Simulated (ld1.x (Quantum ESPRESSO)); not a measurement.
PBEsol PAW dataset for polonium, fully relativistic all-electron reference.

* Element: Po (Z = 84)
* Generator: ld1.x (Quantum ESPRESSO) 7.5
* Type: PAW
* Functional: PBEsol
* Relativity: fully relativistic
* Frozen core: [Xe]
* Valence charge: 30
* Reference configuration: 4f14 5d10 6s2 6p3 (charge +1)
* Partial waves: 6s (bound): rcut 1.80, rcutus 2.05 bohr; 6s channel at 0.55 Ry: rcut 1.80, rcutus 2.05 bohr; 6p (bound): rcut 2.15, rcutus 2.70 bohr; 6p channel at -0.25 Ry: rcut 2.15, rcutus 2.70 bohr; 5d (bound): rcut 1.55, rcutus 1.80 bohr; 5d channel at -1.15 Ry: rcut 1.55, rcutus 1.80 bohr; 4f (bound): rcut 0.45, rcutus 0.60 bohr; 4f channel at -11.25 Ry: rcut 0.45, rcutus 0.60 bohr
* Local potential: all-electron potential smoothed inside 0.70 bohr (lloc = -1)
* Core correction: Bessel-smoothed model core inside 0.60 bohr
* Augmentation charge: BESSEL, radius 0.50 bohr

Open shells are filled in proportion to 2j + 1 (rel_dist='average').

All-electron outer shells of the reference configuration (PBEsol, scalar-relativistic, ld1.x):

```json
{"shell": "4f", "level (eV)": "-181.78", "outermost node (bohr)": "–", "outermost maximum (bohr)": "0.34"}
{"shell": "5s", "level (eV)": "-180.51", "outermost node (bohr)": "0.43", "outermost maximum (bohr)": "0.76"}
{"shell": "5p", "level (eV)": "-114.74", "outermost node (bohr)": "0.47", "outermost maximum (bohr)": "0.83"}
{"shell": "5d", "level (eV)": "-41.76", "outermost node (bohr)": "0.50", "outermost maximum (bohr)": "0.99"}
{"shell": "6s", "level (eV)": "-25.06", "outermost node (bohr)": "0.96", "outermost maximum (bohr)": "1.77"}
{"shell": "6p", "level (eV)": "-13.02", "outermost node (bohr)": "1.10", "outermost maximum (bohr)": "2.24"}
```

(1) Does the generator finish with these settings?

Answers

(1) No. ld1.x (Quantum ESPRESSO) 7.5 stopped with "compute_chi: chi too large beyond r_c": the function χ = (ε − T − V_loc)φ does not vanish beyond the cutoff radius.

Cost: the calculation behind this lasted 0.18 s of wall time on one thread (processor not recorded).
